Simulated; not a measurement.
`C[SiH](C)[SiH3]` + HI → `C[SiH](C)I` + SiH₄ at 298.15 K and 1 bar (cleavage of the Si–Si bond).

Computed with an electronic-structure code on PBE0-D4/def2-TZVP structures; ΔE is electronic, products minus reactants. CCSD(T)/CBS adds triple-zeta CCSD(T) − MP2 to the extrapolated MP2 energy (def2 sets, frozen cores). This one scheme is used for every species. Elements past krypton have def2 core potentials. For I outer-core shells are correlated without core-valence functions, which leaves a few kJ/mol of doubt a bond.

```
          species  CCSD(T)/CBS energy (Eh)  H − E (kJ/mol)  S (J/(mol·K))
`C[SiH](C)[SiH3]`               -660.29548           305.3          365.9
               HI               -298.03592            22.7          206.5
     `C[SiH](C)I`               -666.90817           239.5          355.0
             SiH₄               -291.46306            92.1          204.8
```

H − E and S are ideal-gas, rigid-rotor, harmonic terms from PBE0-D4/def2-TZVP. 1 Eh = 2625.50 kJ/mol, R = 8.31446 J/(mol·K).

**Question.** By hand: ΔE, ΔH, ΔS and ΔG.

**Answer.** ΔE = (-666.90817) + (-291.46306) − (-660.29548) − (-298.03592) = -0.03983 Eh = -104.6 kJ/mol. Δ(H − E) = 239.5 + 92.1 − 305.3 − 22.7 = 3.6, so ΔH = -101.0 kJ/mol. ΔS = 355.0 + 204.8 − 365.9 − 206.5 = -12.6 J/(mol·K). ΔG = -101.0 − 298.15 × (-12.6)/1000 = -97.2 kJ/mol.

**Question.** By hand: the equilibrium constant, and the temperature at which ΔG would vanish if ΔH and ΔS stayed fixed.

**Answer.** log₁₀ K = −ΔG/(RT ln 10) = 17.0. ΔG = 0 at ΔH/ΔS = 8016 K, far beyond where these terms or the molecules hold.

The number of gas molecules stays the same, so ΔS is small and ΔH decides. A doubt of 5 kJ/mol in ΔE shifts log₁₀ K by 0.9 here. These are equilibria of isolated gas molecules and say nothing of rates. Largest T1 diagnostic: 0.011 (customary marks: 0.02 for closed shells, 0.045 for open ones).

Wall-clock times of runs on species here (2 to 14 atoms): PBE0-D4/def2-TZVP relaxation (4 runs), 2 to 21 s each; PBE0-D4/def2-TZVP vibrational analysis (4 runs), 3.6 s to 2.9 min each. They ran on 2 to 4 threads of Arm Neoverse V2 or Intel Xeon Platinum 8581C (where recorded). Some hosts were shared, so the times are rough. The program was a development build.
